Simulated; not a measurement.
Species: Tl3+. Configuration: [Xe] 4f14 5d10.

Method: scalar-relativistic Kohn-Sham, LDA (Slater exchange, VWN5 correlation), spin-polarised, spherical densities, finite nucleus; Fermi nuclear charge, rms radius 5.4759 fm; computed with a radial shooting solver on a logarithmic mesh with Libxc functionals.

Energy parts (eV):
| part | energy |
|---|---|
| total | -550423.02 |
| kinetic | 619385.38 |
| electron-nucleus | -1370275.37 |
| Hartree | 210440.87 |
| exchange-correlation | -9973.90 |

Orbitals (lengths in bohr, moments of r in powers of bohr; <r^-3> diverges for s and p1/2; r(max) is where P^2 peaks):
| orbital | occ. | eigenvalue (eV) | r(max) | <r^-3> | <r^2> |
|---|---|---|---|---|---|
| 1s | 2 | -85542.89 | 0.01004 | - | 0.0003694 |
| 2s | 2 | -15257.84 | 0.05819 | - | 0.005613 |
| 2p | 6 | -13138.13 | 0.04834 | 28120 | 0.004757 |
| 3s | 2 | -3664.187 | 0.1641 | - | 0.03614 |
| 3p | 6 | -3053.781 | 0.1639 | 6490 | 0.03731 |
| 3d | 10 | -2418.707 | 0.1334 | 795.0 | 0.03089 |
| 4s | 2 | -840.0033 | 0.3691 | - | 0.1734 |
| 4p | 6 | -639.7471 | 0.3891 | 1587 | 0.1984 |
| 4d | 10 | -404.5084 | 0.3955 | 171.2 | 0.2235 |
| 5s | 2 | -160.7255 | 0.8070 | - | 0.8606 |
| 4f | 14 | -144.0047 | 0.3574 | 34.19 | 0.2629 |
| 5p | 6 | -105.7783 | 0.9034 | 288.7 | 1.141 |
| 5d | 10 | -44.6101 | 1.111 | 19.26 | 2.083 |
| 6s | 0 | -35.4472 | 1.947 | - | 5.217 |
| 6p | 0 | -24.7400 | 2.371 | 36.41 | 7.825 |
| 6d | 0 | -13.5682 | 3.478 | 2.338 | 16.90 |
| 5f | 0 | -9.7438 | 3.394 | 0.1943 | 18.92 |

The highest occupied level is 5d at -44.610 eV. The density falls to 0.001 e/bohr^3 at r = 3.20 bohr.

Run time: the calculation behind this took 10 s of wall time on one thread (processor not recorded).
